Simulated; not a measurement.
Reactions of `C[SiH](O)CF`.

Calculated with an electronic-structure code (gas phase, PBE0-D4/def2-TZVP geometries, no zero-point term in ΔE). CCSD(T)/CBS is the MP2 limit (def2-TZVPP, def2-QZVPP) plus CCSD(T) − MP2 in def2-TZVPP, frozen cores. This one scheme is used for every species. DFT in def2-TZVPP. No spin–orbit coupling; open shells (•) take unrestricted orbitals. For Br, Mg outer-core shells are correlated without core-valence functions, which leaves a few kJ/mol of doubt a bond. Scalar relativity is left out up to krypton. Each species was taken in one conformer, which may not be the lowest.

```tsv
reaction	PBE-D4 (kcal/mol)	MP2/CBS(def2) (kcal/mol)	ωB97X-V (kcal/mol)	CCSD/CBS(def2) (kcal/mol)	CCSD(T)/CBS(def2) (kcal/mol)
`C[SiH](O)CF` → `[CH2]` (triplet) + `C[SiH](O)F`	55.4	49.8	54.4	46.2	49.2
`C[SiH](O)CF` + `N[SiH](O)F` → `C[Si@H](O)N[Si@@H](O)F` + `CF`	-21.1	-24.2	-22.6	-23.3	-23.4
`C[SiH](O)CF` + H₂S → `C[SiH](S)CF` + H₂O	5.1	6.2	8.4	8.0	7.2
`C[SiH](O)CF` + `[Cl][Mg][Br]` → `C[SiH](Cl)CF` + `[OH][Mg][Br]`	15.5	14.9	17.0	16.6	16.2
`C[SiH](O)CF` → `C[SiH2]C(O)F`	31.9	37.8	33.9	36.6	36.1
`C[SiH](O)CF` → `[CH2]F`• + `C[SiH]O`•	84.4	92.9	90.1	89.0	90.6
```

Largest T1 diagnostic: 0.015, for `[CH2]F`•.

Wall-clock times of runs on species here: PBE0-D4/def2-TZVP vibrational analysis (12 runs), 0.8 s to 3.5 min each. They ran on 2 to 4 threads of various AMD EPYC, Arm Neoverse and Intel Xeon processors (where recorded). Some shared hosts; development build.
